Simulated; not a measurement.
Removal energies from the livermorium ion Lv27+, [Hg] 5f(5/2: 6, 7/2: 3), by Delta-SCF beside the eigenvalue of the level emptied. All-electron calculation, Dirac Kohn-Sham, relativistic LDA (MacDonald-Vosko exchange, VWN5 correlation), spin-unpolarised, spherical densities, finite nucleus; Fermi nuclear charge, rms radius of each element as measured or else 0.836 A^(1/3) + 0.57 fm. Program: a radial shooting solver on a logarithmic mesh with Libxc functionals. Sub-shells are occupied by j as written (lower j first in brackets).

removed from,final configuration,Delta-SCF (eV),-eigenvalue (eV)
5f7/2,"[Hg] 5f(5/2: 6, 7/2: 2)",755.35,736.50
5f5/2,"[Hg] 5f(5/2: 5, 7/2: 3)",766.24,747.13
6s1/2,"[Xe] 4f14 5d10 5f(5/2: 6, 7/2: 3) 6s1",780.61,765.71
5d5/2,"[Xe] 4f14 5d(3/2: 4, 5/2: 5) 5f(5/2: 6, 7/2: 3) 6s2",978.22,958.20

Time and hardware: 5 timed runs behind this took 0.23 s of wall time each, on one thread (processor not recorded).
